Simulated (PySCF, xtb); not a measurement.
C₂H₅ClO₂Si, SMILES C=C(Cl)[SiH](O)O. Other conformers were not sampled.

Harmonic wavenumbers (cm⁻¹) from GFN2-xTB in xtb at its own minimum, in rising order: 34, 110, 169, 185, 258, 280, 324, 327, 411, 547, 687, 691, 707, 776, 798, 817, 893, 901, 950, 1080, 1375, 1665, 2286, 3090, 3139, 3665, 3688.

What does PBE-D3(BJ)/def2-SVP (PySCF) give at its own minimum? (An estimate is asked for; the answer gives what the named calculation found.)

46, 126, 180, 231, 263, 283, 322, 368, 447, 534, 698, 739, 757, 780, 828, 864, 882, 886, 941, 1059, 1328, 1619, 2223, 3070, 3174, 3711, 3754. Paired by order, the mean absolute difference is 28 cm⁻¹ and the zero-point energies are 42.7 and 43.0 kcal/mol.
